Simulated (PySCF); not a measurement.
# Broadened absorption spectrum of C4H10N2OSi2

Compound: C₄H₁₀N₂OSi₂.
Numbering: `[N:1]#[C:2][CH2:3][O:4][Si@H:5]1[CH2:6][CH2:7][SiH2:8][NH:9]1` (hydrogens: H10, H11 on C3; H12 on Si5; H13, H14 on C6; H15, H16 on C7; H17, H18 on Si8; H19 on N9)

Method used: PySCF 2.14.0, density-fitted response routines, TDDFT CAM-B3LYP/def2-SVPD, vertical, gas phase, core orbitals frozen in the response. The structure is a single PBE0-D3(BJ)/def2-SVP conformer in the gas phase; no vibrational or solvent corrections.

Computed states:

| state | E (eV) | f |
| --- | --- | --- |
| S1 | 6.60 | 0.015 |
| S2 | 7.17 | 0.0083 |
| S3 | 7.26 | 0.0026 |
| S4 | 7.46 | 0.043 |
| S5 | 7.78 | 0.026 |
| S6 | 7.85 | 0.0039 |
| S7 | 7.91 | 0.014 |
| S8 | 7.93 | 0.0039 |
| S9 | 7.97 | 0.0065 |
| S10 | 8.04 | 0.035 |

Broadening: Gaussians 0.3 eV wide at half height, area fixed by f = 4.319×10⁻⁹ ∫ε dν̃. The cross-section is σ = 3.8235×10⁻²¹ ε cm², given in Mb (10⁻¹⁸ cm²). The width is an assumption, not a result. The curve ends short of the highest state used, and states not computed would add to its high-energy end.

(1) What does the envelope look like, and where are its maxima?

(2) On this curve, what absorbance would a 10⁻⁴ mol/L sample give at 193 nm over a 1 cm path?

(3) Coming from long wavelengths, where does ε first pass 100 L mol⁻¹ cm⁻¹?

Answers

(1) 
| E (eV) | σ (Mb) |
| --- | --- |
| 6.15 | 0.01 |
| 6.18 | 0.02 |
| 6.20 | 0.04 |
| 6.22 | 0.06 |
| 6.25 | 0.11 |
| 6.27 | 0.17 |
| 6.29 | 0.26 |
| 6.32 | 0.45 |
| 6.34 | 0.63 |
| 6.36 | 0.86 |
| 6.39 | 1.31 |
| 6.41 | 1.68 |
| 6.43 | 2.10 |
| 6.46 | 2.82 |
| 6.48 | 3.32 |
| 6.51 | 4.06 |
| 6.53 | 4.49 |
| 6.55 | 4.86 |
| 6.58 | 5.21 |
| 6.60 | 5.29 |
| 6.62 | 5.25 |
| 6.65 | 4.95 |
| 6.67 | 4.62 |
| 6.69 | 4.20 |
| 6.72 | 3.48 |
| 6.74 | 2.98 |
| 6.76 | 2.50 |
| 6.79 | 1.84 |
| 6.81 | 1.47 |
| 6.83 | 1.16 |
| 6.86 | 0.84 |
| 6.88 | 0.71 |
| 6.90 | 0.65 |
| 6.93 | 0.69 |
| 6.95 | 0.79 |
| 6.97 | 0.96 |
| 7.00 | 1.30 |
| 7.02 | 1.59 |
| 7.04 | 1.92 |
| 7.07 | 2.48 |
| 7.09 | 2.88 |
| 7.11 | 3.30 |
| 7.14 | 3.95 |
| 7.16 | 4.40 |
| 7.19 | 5.15 |
| 7.21 | 5.71 |
| 7.23 | 6.34 |
| 7.26 | 7.46 |
| 7.28 | 8.33 |
| 7.30 | 9.30 |
| 7.33 | 10.88 |
| 7.35 | 11.95 |
| 7.37 | 12.99 |
| 7.40 | 14.31 |
| 7.42 | 14.96 |
| 7.44 | 15.36 |

Maxima: 188 nm (6.60 eV), ε about 1400, made up of S1 (100%) (ε in L mol⁻¹ cm⁻¹; maxima over ε = 5, shares over 10%). At its high-energy end, 7.44 eV, the curve is still rising (ε about 4000, from S4).

(2) 193 nm is 6.424 eV, where ε is about 520 L mol⁻¹ cm⁻¹, so A = ε c l ≈ 0.052 (Beer–Lambert, with the gas-phase spectrum and the assumed width).

(3) At about 196 nm (6.31 eV), 0.29 eV below S1.

All these states lie below the vertical ionisation energy of 9.73 eV (ΔSCF).

The run took 7.1 min wall on one thread, Arm Neoverse V2 (aarch64), shared host, and the process peaked at 1.4 GiB of memory.
